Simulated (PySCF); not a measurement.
C2H5BN2. Atoms are numbered in the order given.

```xyz
10

N     -0.0323     1.9263     0.0000
B     -0.0226     0.5426     0.0000
C     -1.0464    -0.6491     0.0000
N     -0.1299    -1.5607     0.0000
C      1.0560    -0.6404     0.0000
H      0.8139     2.4815     0.0000
H     -0.8841     2.4725     0.0000
H     -2.1175    -0.9013     0.0000
H      1.6894    -0.7942     0.8898
H      1.6894    -0.7942    -0.8898
```

Geometry: PBE0-D3(BJ)/def2-SVP. The structure was generated by enumeration, and PubChem lists no compound with its InChIKey, so it may never have been made. One conformer was computed; it need not be the lowest.

All values below come from CAM-B3LYP/def2-TZVP in PySCF.

Atomic charges (e):

| atom | meta-Löwdin | Löwdin | Mulliken | IAO |
|---|---|---|---|---|
| N1 | -0.44 | 0.07 | … | -0.54 |
| B2 | 0.15 | -0.65 | … | 0.24 |
| C3 | -0.09 | -0.14 | -0.07 | -0.12 |
| N4 | -0.22 | 0.16 | -0.18 | -0.25 |
| C5 | -0.23 | -0.21 | … | -0.30 |
| H6 | 0.25 | 0.19 | 0.24 | 0.28 |
| H7 | 0.25 | 0.19 | 0.24 | 0.28 |
| H8 | 0.11 | 0.12 | … | 0.14 |
| H9 | 0.11 | 0.13 | 0.11 | 0.14 |
| H10 | 0.11 | 0.13 | 0.11 | 0.14 |

**Question.** What belongs in the gaps? (The exact figures need the calculation; the answer reports its results.)

**Answer.** 
- N1, Mulliken: -0.40
- B2, Mulliken: 0.04
- C5, Mulliken: -0.20
- H8, Mulliken: 0.11

Computed Mayer and Wiberg (Löwdin basis) orders of the bonds:
| bond | Mayer | Wiberg |
|---|---|---|
| N1–B2 | 1.46 | 1.90 |
| B2–C3 | 1.03 | 1.17 |
| C3–N4 | 1.82 | 2.14 |
| B2–C5 | 0.98 | 1.15 |
| N4–C5 | 0.91 | 1.20 |
| N1–H6 | 0.91 | 0.89 |
| N1–H7 | 0.91 | 0.89 |
| C3–H8 | 0.94 | 0.88 |
| C5–H9 | 0.95 | 0.86 |
| C5–H10 | 0.95 | 0.86 |
